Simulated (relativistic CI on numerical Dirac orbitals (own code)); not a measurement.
Bh⁴⁺ (6d3) in a crystal field

Calculated by Dirac-Coulomb-Breit CI, KLI orbitals optimised for each configuration, a model potential for QED, one configuration in a parametric crystal field, unscaled Slater integrals (own radial code). With so little scaling, terms lie 10 to 35 % too far apart, which can change the order of excited levels.

Field parameters in Wybourne normalisation: D4h B²₀ = −7Ds, B⁴₀ = 21(Dq − Dt), B⁴₄ = 21√(5/14) Dq. The field is a parameter set, without covalency.

S and J are read from ⟨S²⟩ = S(S + 1) and ⟨J²⟩ = J(J + 1) of each level; they are not fictitious spins.

D4h, 10Dq = 32150, Ds = -1500, Dt = 600 cm⁻¹, the lowest 16 levels:

| E (cm⁻¹) | Degeneracy | Irrep | S | J |
| --- | --- | --- | --- | --- |
| 0.0 | 2 | Γ6 | 1.31 | 2.88 |
| 912 | 2 | Γ7 | 1.41 | 2.84 |
| 10498 | 2 | Γ6 | 0.87 | 3.50 |
| 14776 | 2 | Γ7 | 0.73 | 3.65 |
| 15595 | 2 | Γ7 | 0.60 | 3.84 |
| 16801 | 2 | Γ6 | 0.68 | 3.74 |
| 18629 | 2 | Γ6 | 0.62 | 3.47 |
| 27145 | 2 | Γ7 | 1.09 | 3.29 |
| 28924 | 2 | Γ7 | 1.19 | 3.51 |
| 30234 | 2 | Γ6 | 1.34 | 2.86 |
| 30660 | 2 | Γ6 | 1.36 | 3.47 |
| 31746 | 2 | Γ7 | 1.17 | 3.37 |
| 32956 | 2 | Γ7 | 1.12 | 3.66 |
| 33693 | 2 | Γ7 | 1.31 | 2.67 |
| 34123 | 2 | Γ6 | 1.25 | 3.36 |
| 36555 | 2 | Γ6 | 0.98 | 3.59 |

Principal g values of the ground doublet: 0.52, 0.52, 3.22.

D4h, 10Dq = 32150, Ds = 3000, Dt = 600 cm⁻¹, the lowest 16 levels:

```tsv
E (cm⁻¹)	Degeneracy	Irrep	S	J
0.0	2	Γ7	1.35	2.78
877	2	Γ6	1.40	2.88
10872	2	Γ7	0.85	3.47
13718	2	Γ6	0.80	3.53
16216	2	Γ7	0.71	3.69
17215	2	Γ6	0.61	3.82
18454	2	Γ6	0.62	3.60
24330	2	Γ7	1.21	3.22
26267	2	Γ6	1.36	2.63
26425	2	Γ7	1.37	3.28
29298	2	Γ7	1.05	3.37
30426	2	Γ6	1.06	3.53
31792	2	Γ6	1.08	3.81
33909	2	Γ7	1.13	3.59
34776	2	Γ7	1.11	3.47
36034	2	Γ7	1.02	3.38
```

Principal g values of the ground doublet: 0.42, 2.19, 2.19.

D4h, 10Dq = 32150, Ds = 2590, Dt = 600 cm⁻¹, the lowest 16 levels:

```tsv
E (cm⁻¹)	Degeneracy	Irrep	S	J
0.0	2	Γ7	1.36	2.78
751	2	Γ6	1.40	2.89
11454	2	Γ7	0.83	3.49
13736	2	Γ6	0.80	3.55
16243	2	Γ7	0.69	3.71
17050	2	Γ6	0.60	3.84
18428	2	Γ6	0.61	3.52
24512	2	Γ7	1.20	3.20
26823	2	Γ7	1.38	3.33
27043	2	Γ6	1.34	2.76
29379	2	Γ7	1.03	3.39
30292	2	Γ6	1.04	3.47
32087	2	Γ6	1.15	3.83
34310	2	Γ7	0.86	3.85
34490	2	Γ7	1.31	3.12
35873	2	Γ7	1.09	3.33
```

Principal g values of the ground doublet: 0.52, 2.27, 2.27.

Levels of this model without a field, named by their leading LS term: ⁴F3/2 0, ⁴F5/2 9020, ⁴F7/2 15080, ⁴P3/2 16715, ²G9/2 17965, ⁴P1/2 19585, ²G7/2 27860, ²H9/2 29287 cm⁻¹.
